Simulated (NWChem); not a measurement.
```tsv
	SMILES	formula	geometry optimised at
A	CN[SiH2]Cl	CH6ClNSi	PBE0/def2-SVP
B	C1=NCCO1	C3H5NO	PBE0/def2-SVP
C	[O](C)[CdH]	CH4CdO	PBE0/def2-SVP
D	[PH2][InH2]	InPH4	PBE0/def2-SVP
```

**Question.** Rank by dipole moment, lowest first, as NWChem gives it at PBE0/def2-SVP; def2 core potentials past Kr. Flexible species stand in one conformer each, which need not be the lowest.

**Answer.** D (0.94 D), C (1.30 D), B (1.74 D), A (2.30 D)
